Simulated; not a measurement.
Calculated with an electronic-structure code (gas phase, PBE0-D4/def2-TZVP geometries, no zero-point term in ΔE). CCSD(T)/CBS is the MP2 limit (def2-TZVPP, def2-QZVPP) plus CCSD(T) − MP2 in def2-TZVPP, frozen cores. Functionals use def2-TZVPP. Each species was taken in one conformer, which may not be the lowest.

Consider the redistribution: `[NH2][Al]([F])[PH]O` + `CN([SiH3])[SiH3]` → `[NH2][Al]([F])[PH2]` + `CN([SiH3])[SiH2]O`.

`[NH2][Al]([F])[PH]O`:

Cartesian coordinates in Å:
```
N -0.892 -1.079 1.133
Al -0.793 0.549 0.486
F -1.735 1.747 1.125
P 0.551 1.031 -1.361
O 1.460 -0.377 -1.297
H -0.308 -1.829 0.802
H -1.475 -1.383 1.895
H 1.390 1.911 -0.608
H 1.801 -0.570 -2.174
```

`CN([SiH3])[SiH3]`:

```xyz
13

C    -0.426    1.342    0.532
N     0.054    0.051    0.044
Si    0.660    0.005   -1.571
Si   -0.234   -1.319    1.053
H    -0.338    1.402    1.622
H     0.173    2.160    0.119
H    -1.474    1.526    0.269
H     1.201   -1.351   -1.834
H     1.727    1.032   -1.729
H    -0.393    0.314   -2.581
H     0.316   -1.058    2.412
H     0.423   -2.501    0.444
H    -1.689   -1.603    1.221
```

`[NH2][Al]([F])[PH2]`:

Z-matrix (Å, degrees):
```
N
Al 1 1.757
H 1 1.007 2 124.5
H 1 1.006 2 125.0 3 -179.0
F 2 1.652 1 117.2 3 0.5
P 2 2.313 1 124.0 3 -175.9
H 6 1.422 2 91.4 1 -130.5
H 6 1.423 2 91.8 1 -36.8
```

`CN([SiH3])[SiH2]O`:

Z-matrix (Å, degrees):
```
C
N 1 1.461
H 1 1.095 2 111.0
H 1 1.094 2 110.6 3 -118.7
H 1 1.096 2 112.4 3 120.6
Si 2 1.730 1 116.0 3 -47.9
Si 2 1.719 1 119.4 3 139.7
H 6 1.483 2 108.5 1 179.4
H 6 1.490 2 109.8 1 58.6
H 6 1.491 2 111.6 1 -59.9
O 7 1.648 2 116.0 1 84.5
H 7 1.477 2 108.4 1 -158.6
H 7 1.489 2 106.0 1 -36.3
H 11 0.958 7 118.2 2 -75.3
```

CCSD(T)/CBS gives -35.9 kcal/mol.

(1) Another level gave -34.1 kcal/mol. Which?
A. ωB97X-V/def2-TZVPP
B. B2PLYP/def2-TZVPP
C. CCSD(T)/def2-TZVPP
D. MP2/def2-TZVPP

Largest T1 diagnostic among the species: 0.013.

Results:

(1) A. ωB97X-V -34.1, CCSD(T)/def2-TZVPP -36.2, B2PLYP -35.1, MP2/def2-TZVPP -37.3 kcal/mol.

In def2-TZVPP, CCSD(T) changes the Hartree–Fock value by −1.4 kcal/mol (the triples alone add −0.1 kcal/mol) and MP2 changes it by −2.6 kcal/mol. From PBE to PBE0 (25 % exact exchange), in def2-TZVPP and without D4, ΔE moves by −1.2 kcal/mol.

CCSD(T)/CBS has its own doubt, a few kJ/mol and more with outer-core shells, so smaller differences from it don't rank the levels.

Wall times of runs on species here (8 to 14 atoms): PBE0-D4/def2-TZVPP single point (4 runs), 2.1 to 10 s each on 2 to 4 threads, plus one NVIDIA H100 GPU for one of the runs; MP2/def2-QZVPP single point (4 runs), 13 to 26 s each on 2 to 4 threads, plus one NVIDIA H100 GPU for one of the runs; PBE0-D4/def2-TZVP relaxation (4 runs), 14 s to 1.9 min each on 2 to 4 threads, plus one NVIDIA H100 GPU for one of the runs; PBE0-D4/def2-TZVP vibrational analysis (3 runs), 74 s to 2.6 min each on 2 to 4 threads. They ran on AMD EPYC 7R13 or Intel Xeon Platinum 8488C (where recorded). Some hosts and some GPUs were shared, so the times are rough. The program was a development build.
